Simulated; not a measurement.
All-electron atom: Gd46+ in [Ar] (the NIST ground configuration). Method: non-relativistic Kohn-Sham, exchange-only PBE, spin-polarised, spherical densities, point nucleus; relativity is left out, which matters for an element this heavy; computed with a radial shooting solver on a logarithmic mesh with Libxc functionals.

Normalised radial functions P(r) = r R(r), r in bohr:

```
   r/bohr * 3p (the largest magnitude, 2.34, reaches the edge; | marks zero)
 0.002097                             *
 0.002911                             *
 0.004042                             |*
  0.00561                             |*
 0.007788                             | *
  0.01081                             |  *
  0.01501                             |    *
  0.02083                             |       *
  0.02892                             |           *
  0.04015                             |              *
  0.05574                             |               *
  0.07737                             |          *
   0.1074                           * |
   0.1491           *                 |
    0.207  *                          |
   0.2873        *                    |
   0.3989                    *        |
   0.5537                           * |
   0.7686                             *
```

3p: eigenvalue -3891.9 eV, 1 radial node at r = 0.103 bohr, <r> = 0.228 bohr, 90 % of the charge inside 0.336 bohr.

Timing: the run behind this took 0.1 s of wall time on one thread (processor not recorded).
